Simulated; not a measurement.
Reactions of CH$_{7}$AsSi (`C[AsH][SiH3]`).

Isolated molecules relaxed with PBE0-D4/def2-TZVP; ΔE leaves out vibrations. CCSD(T)/CBS is the MP2 limit (def2-TZVPP, def2-QZVPP) plus CCSD(T) − MP2 in def2-TZVPP, frozen cores. DFT in def2-TZVPP. def2 core potentials past Kr. For As, Ga, Ge, Sn outer-core shells are correlated without core-valence functions, which leaves a few kJ/mol of doubt a bond. Scalar relativity is left out up to krypton. One conformer a species, not always the lowest. Close contacts that the SMILES don't draw, and that count in the energies: Ga···O 2.32 Å in `C[CH](O)[GaH2]`.

```tsv
reaction	PBE-D4 (kJ/mol)	MP2/CBS(def2) (kJ/mol)	r2SCAN-D4 (kJ/mol)	CCSD(T)/CBS(def2) (kJ/mol)
`C[AsH][SiH3]` + `C[O][AlH2]` → `C[AsH][AlH2]` + `CO[SiH3]`	35	29	32	28
`C[AsH][SiH3]` + `B[SiH2]CF` → `B[SiH2][AsH]C` + `FC[SiH3]`	-9	-8	-8	-7
`C[AsH][SiH3]` + `B[NH][GeH3]` → `B[SiH2][AsH]C` + `[NH2][GeH3]`	158	170	163	165
`C[AsH][SiH3]` + `[OH][Sn][F]` → `C[O][Sn][F]` + `[SiH3][AsH2]`	51	64	52	56
`C[AsH][SiH3]` + `CO[SiH2][AlH2]` → `[AlH2][SiH2]O[SiH3]` + `C[AsH]C`	-119	-152	-136	-144
`C[AsH][SiH3]` + `C[O][Ga]([F])[SH]` → `CO[AsH][SiH3]` + `[CH3][Ga]([F])[SH]`	44	55	51	52
`C[AsH][SiH3]` + `CN(C)N[SiH3]` → `C[AsH]N[SiH3]` + `CN(C)[SiH3]`	-130	-165	-144	-155
`C[AsH][SiH3]` + `C[CH](O)[GaH2]` → `O[AsH][SiH3]` + `C[CH](C)[GaH2]`	-28	-36	-27	-34
`C[AsH][SiH3]` + `[SiH3][AlH][S][SiH3]` → `[SiH3]S[AsH][SiH3]` + `[CH3][AlH][SiH3]`	71	78	77	78
```

Largest T1 diagnostic: 0.018, for `[OH][Sn][F]`.

Wall times of runs on species here (4 to 15 atoms): PBE-D4/def2-TZVPP single point (27 runs), 0.65 to 5.5 s each on 2 to 4 threads; PBE0-D4/def2-TZVP vibrational analysis (24 runs), 15 s to 13 min each on 2 to 4 threads, plus one NVIDIA H100 GPU for 2 of the runs. They ran on various AMD EPYC, Arm Neoverse and Intel Xeon processors (where recorded). Some hosts and some GPUs were shared, and the program was a development build.
